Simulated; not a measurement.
Species: CH$_{5}$OSi, SMILES `C[SiH2][O-]` (charge -1, multiplicity 1).

### Question
Give a relaxed geometry from the program with CAM-B3LYP-D3(BJ)/def2-TZVPD.

### Answer
This is not unique; one that fits is the end point of this relaxation (other conformers can exist; outside a Z-matrix the atoms follow the SMILES, hydrogens last).
Cartesian coordinates (Å) in one orientation:
```xyz
8

C      0.965     0.059    -0.127
Si    -0.926     0.044     0.113
O     -1.639     1.431     0.077
H      1.376    -0.956    -0.090
H      1.227     0.500    -1.093
H      1.448     0.653     0.653
H     -1.078    -0.759     1.400
H     -1.373    -0.971    -0.933
```
